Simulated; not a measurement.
CH3FSeSi, SMILES `F[SiH]1C[Se]1`, relaxed with RKS PBE0-D4/def2-TZVP from a PBE-D4/def2-SVP geometry. The force threshold is 0.005 eV/Å; the program also tests the step.

Charge 0, multiplicity 1.

Start:

```xyz
7

F     0.665   -2.092    0.049
Si    0.526   -0.543   -0.461
C    -0.431    0.635    0.588
Se   -1.434    0.229   -1.179
H     1.809   -0.189   -1.133
H    -0.989    0.261    1.465
H    -0.146    1.699    0.671
```

(1) How much energy does the relaxation release, and in how many steps? (Best estimate.)

(2) Which bonds change most? (Best estimate.)

(3) Give the relaxed structure. (Estimate.)

## Answers

(1) The calculation gave: 6.30 kJ/mol, in 7 steps, 1 of them rejected.

(2) Computed: F1–Si2 from 1.636 to 1.590 Å; Si2–Se4 from 2.226 to 2.199 Å; C3–Se4 from 2.072 to 2.048 Å; Si2–C3 from 1.846 to 1.822 Å.

(3) The program gave:
```xyz
7

F     0.654   -2.050    0.046
Si    0.519   -0.546   -0.450
C    -0.421    0.624    0.584
Se   -1.414    0.225   -1.162
H     1.780   -0.182   -1.116
H    -0.977    0.258    1.441
H    -0.142    1.670    0.658
```

Wall times of runs on this molecule (7 atoms): PBE0-D4/def2-SVP single point, 1.6 s; PBE0-D4/def2-TZVP relaxation, 40 s; PBE0-D4/def2-TZVP vibrational analysis, 2.2 min. They ran on 2 threads of Arm Neoverse V1. The hosts were shared, so the times are rough. The program was a development build.
